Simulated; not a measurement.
Mean radius of the outermost occupied orbital (bohr) across the periodic table, ions of charge +4 in their NIST ground configurations, period by period with the f blocks last; some elements are not shown. Calculated with a radial shooting solver on a logarithmic mesh with Libxc functionals: scalar-relativistic Kohn-Sham, PBE, spin-polarised, spherical densities, finite nucleus; open shells are filled with parallel spins first (spin-orbit coupling, left out, can overturn this in heavy ions); Fermi nuclear charge, rms radius of each element as measured or else 0.836 A^(1/3) + 0.57 fm.

C 0.268(1s)  N 1.05(2s)  O 0.931(2s)  F 0.843(2s)  Ne 0.772(2s)
Mg 0.654(2s)  Al 0.605(2s)  Si 0.564(2s)  P 1.59(3s)  S 1.47(3s)  Cl 1.44(3p)  Ar 1.33(3p)
K 1.23(3p)  Ca 1.17(3p)  Sc 1.09(3p)  Ti 1.03(3p)  V 1.08(3d)  Cr 1.02(3d)  Mn 0.961(3d)  Fe 0.913(3d)  Co 0.869(3d)  Ni 0.853(3d)  Cu 0.814(3d)  Zn 0.778(3d)  Ga 0.746(3d)  Ge 0.717(3d)  As 1.67(4s)  Se 1.59(4s)  Br 1.69(4p)  Kr 1.59(4p)
Rb 1.51(4p)  Sr 1.45(4p)  Zr 1.32(4p)  Nb 1.61(4d)  Mo 1.51(4d)  Tc 1.43(4d)  Ru 1.36(4d)  Rh 1.30(4d)  Pd 1.26(4d)  Ag 1.20(4d)  Cd 1.15(4d)  In 1.11(4d)  Sn 1.07(4d)  Sb 1.95(5s)  Te 1.87(5s)  I 2.03(5p)  Xe 1.94(5p)
Cs 1.85(5p)  Ba 1.78(5p)  Lu 1.32(5p)  Hf 1.30(5p)  Ta 1.73(5d)  W 1.66(5d)  Re 1.59(5d)  Os 1.53(5d)  Ir 1.48(5d)  Pt 1.44(5d)  Au 1.39(5d)  Hg 1.34(5d)  Tl 1.30(5d)  Pb 1.26(5d)  Bi 1.95(6s)  Po 1.88(6s)  At 2.17(6p)  Rn 2.08(6p)
Fr 2.00(6p)  Ra 1.94(6p)  Lr 1.44(6p)  Rf 1.42(6p)  Db 1.95(6d)  Sg 1.88(6d)  Bh 1.81(6d)  Hs 1.75(6d)
La 1.71(5p)  Ce 1.64(5p)  Pr 1.61(5p)  Nd 1.58(5p)  Pm 1.56(5p)  Sm 1.53(5p)  Eu 1.51(5p)  Gd 1.49(5p)  Tb 1.46(5p)  Dy 1.44(5p)  Ho 1.41(5p)  Er 1.39(5p)  Tm 1.37(5p)  Yb 1.35(5p)
Ac 1.87(6p)  Th 1.81(6p)  Pa 1.77(6p)  U 1.73(6p)  Np 1.70(6p)  Pu 1.67(6p)  Am 1.64(6p)  Cm 1.62(6p)  Bk 1.59(6p)  Cf 1.57(6p)  Es 1.54(6p)  Fm 1.51(6p)  Md 1.49(6p)  No 1.47(6p)

Cost: 101 timed runs behind this took 0.05 to 2.8 s of wall time each (median 0.21 s), on one thread (processor not recorded).
